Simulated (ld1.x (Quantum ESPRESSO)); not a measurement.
**Scattering properties, ultrasoft potential for helium (He)**

* Element: helium (He)
* Generator: ld1.x (Quantum ESPRESSO) 7.5
* Type: ultrasoft
* Functional: revPBE
* Relativity: scalar-relativistic
* Frozen core: none
* Valence charge: 2
* Reference configuration: 1s2
* Partial waves: 1s (bound): rcut 0.35, rcutus 0.45 bohr; 1s channel at -0.5 Ry: rcut 0.35, rcutus 0.45 bohr; 2p channel at 0.3 Ry: rcut 0.30, rcutus 0.35 bohr
* Local potential: all-electron potential smoothed inside 0.30 bohr (lloc = -2)
* Core correction: none
* Augmentation charge: PSQ, inside the norm-conserving radii

The phase is arctan(r·u′/u) with u = r·R(r), unwrapped; energies in Ry, scanned from -3 to 5 Ry. A pole is an energy at which the radial function vanishes at the test radius. The pseudo phase is shifted by a multiple of π to meet the all-electron one at the reference energy, and phase errors are pseudo minus all-electron; the curves can meet again beyond the range given. Levels narrower than the energy grid can be missing from the lists of poles.

```json
{"channel": "s", "radius (bohr)": "0.50", "reference energy (Ry)": "-1.16", "poles, all-electron": "none", "poles, pseudo": "none", "unbroken range about the reference energy with phases within 0.05 rad": "the whole range", "phase error 1 Ry above the reference energy (rad)": "-0.000"}
{"channel": "p", "radius (bohr)": "0.50", "reference energy (Ry)": "0.30", "poles, all-electron": "none", "poles, pseudo": "none", "unbroken range about the reference energy with phases within 0.05 rad": "the whole range", "phase error 1 Ry above the reference energy (rad)": "+0.000"}
```

The ghost test of this file was not conclusive.

Phases in the p channel:

| E (Ry) | all-electron | pseudo |
| --- | --- | --- |
| -3.00 | 1.068 | 1.068 |
| -2.52 | 1.062 | 1.062 |
| -2.04 | 1.056 | 1.056 |
| -1.56 | 1.050 | 1.050 |
| -1.08 | 1.043 | 1.043 |
| -0.60 | 1.036 | 1.036 |
| -0.12 | 1.029 | 1.029 |
| 0.36 | 1.022 | 1.022 |
| 0.84 | 1.014 | 1.014 |
| 1.32 | 1.007 | 1.007 |
| 1.80 | 0.999 | 0.999 |
| 2.28 | 0.991 | 0.991 |
| 2.76 | 0.982 | 0.982 |
| 3.24 | 0.973 | 0.973 |
| 3.72 | 0.964 | 0.964 |
| 4.20 | 0.955 | 0.955 |
| 4.68 | 0.945 | 0.945 |

Timing: the calculation behind this took 0.35 s of wall time on one thread (processor not recorded).
